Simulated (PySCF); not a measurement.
**Working out the ionisation energy of Po⁺**

Po⁺ [Xe] 4f14 5d10 6s2 6p3 (4S) → Po²⁺ [Xe] 4f14 5d10 6s2 6p2 (3P). Calculation: PySCF 2.14, in cc-pVTZ-PP with ECP60MDF (5s4p3d1f, 39 functions); a scalar-relativistic core potential. Frozen: 5s2 5p6 5d10. Energies in hartree (1 hartree = 27.21139 eV):

| part | Po⁺ (lower) | Po²⁺ (upper) |
| --- | --- | --- |
| UHF | -236.457496 | -235.815313 |
| CCSD correlation | -0.060757 | -0.047616 |
| (T) | -0.001450 | -0.000776 |

Q: What does Hartree-Fock give?

A: (-235.815313) − (-236.457496) = 0.642183 hartree = 17.475 eV.

Q: What do CCSD and CCSD(T) give?

A: The CCSD correlation energies differ by 0.013141 hartree = 0.358 eV and the triples by 0.000674 hartree = 0.018 eV, so CCSD gives 17.833 eV and CCSD(T) 17.851 eV.

Reference: 19.3 ± 1.7 eV (semi-empirical (NIST evaluation); NIST Atomic Spectra Database, ionization energies), between the lowest levels; spin-orbit coupling is absent from the calculation.

What remains against the reference includes basis incompleteness, the frozen core and higher excitations.

Of two of the runs behind this (PySCF), the shorter took 0.32 s of wall time and the longer 0.33 s, on one thread of Arm Neoverse V1. The hosts were shared, so the times are rough. Work shared with other runs, such as the integrals, isn't counted.
